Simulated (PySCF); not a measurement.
Predicted microwave data (PySCF 2.14.0, PBE0-D3(BJ)/def2-SVP geometry optimisation, gas phase) for one isomer of C5H7B:

```
Rotational constants : A = 9631, B = 1751, C = 1496 MHz
Dipole components    : |μa| = 0.84 D, |μb| = 1.07 D, |μc| = 0.02 D
Inertial defect      : -3.18 u·Å²
κ                    : -0.94
```

Question: Which candidate fits, each taken in the one conformer that was computed?
A. `[CH:1]#[C:2][C:3](=[CH2:4])[BH:5][CH3:6]` with C2–C3–B5–C6 0°
B. `BC(C#CC)=C`
C. `[BH2:1][C:2]1=[CH:3][C:4]/1=[CH:5]/[CH3:6]` with H–B1–C2–C3 -103° and 80°

Answer: B. It is BC(=C)C#CC, a near-prolate asymmetric top. The candidates at the same level (rigid rotor, commonest isotopes):

```
      SMILES  A (MHz)  B (MHz)  C (MHz)  μa (D)  μb (D)  μc (D)  Δ (u·Å²)  point group                        rotor
  C#CC(=C)BC     4296     3169     1844    0.18    0.23    0.08     -3.08            –               asymmetric top
BC1=CC/1=C/C     6217     2710     1939    1.05    0.52    0.12     -7.20            –               asymmetric top
  BC(=C)C#CC     9631     1751     1496    0.84    1.07    0.02     -3.18            –  near-prolate asymmetric top
```

`C#CC(=C)BC` has B 81 % too high; `BC1=CC/1=C/C` has B 55 % too high. No structure here is proved a minimum.

Run times: 3 timed runs behind this (PBE0-D3(BJ)/def2-SVP geometry optimisation; inputs of 13 atoms) needed 34 to 64 s of wall time each, on one thread of Arm Neoverse V1. The hosts were shared, so the times are rough.
